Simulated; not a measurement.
Task: The mean radii <r> (bohr) of the occupied orbitals of an atom or ion are listed with their occupations. Calculated with a radial shooting solver on a logarithmic mesh with Libxc functionals: scalar-relativistic Kohn-Sham, r2SCAN, spin-polarised, spherical densities, finite nucleus; meta-GGA in the generalised Kohn-Sham scheme; Fermi nuclear charge, rms radius of each element as measured or else 0.836 A^(1/3) + 0.57 fm.

| orbital | occ. | <r> |
|---|---|---|
| 1s up | 1 | 0.01161 |
| 1s down | 1 | 0.01161 |
| 2s up | 1 | 0.04859 |
| 2s down | 1 | 0.04859 |
| 2p up | 3 | 0.04678 |
| 2p down | 3 | 0.04678 |
| 3s up | 1 | 0.1239 |
| 3s down | 1 | 0.1239 |
| 3p up | 3 | 0.1296 |
| 3p down | 3 | 0.1296 |
| 3d up | 5 | 0.1180 |
| 3d down | 5 | 0.1180 |
| 4s up | 1 | 0.2448 |
| 4s down | 1 | 0.2446 |
| 4p up | 1 | 0.2589 |

Name the element and its charge. Open shells, if any, are filled with parallel spins first.

Result: Z = 102, nobelium, charge +71: No71+ in [Ar] 3d10 4s2 4p1. The 1s radius gives Z: for a bare nucleus <r> = (2 gamma + 1)/(2Z) with gamma = sqrt(1 - (Z/c)^2), 0.01145 bohr for Z = 102, and screening makes it slightly larger (0.01161 here). The occupations add up to 31, and the charge is Z minus that.

Time and hardware: the calculation behind this took 0.16 s of wall time on one thread (processor not recorded).
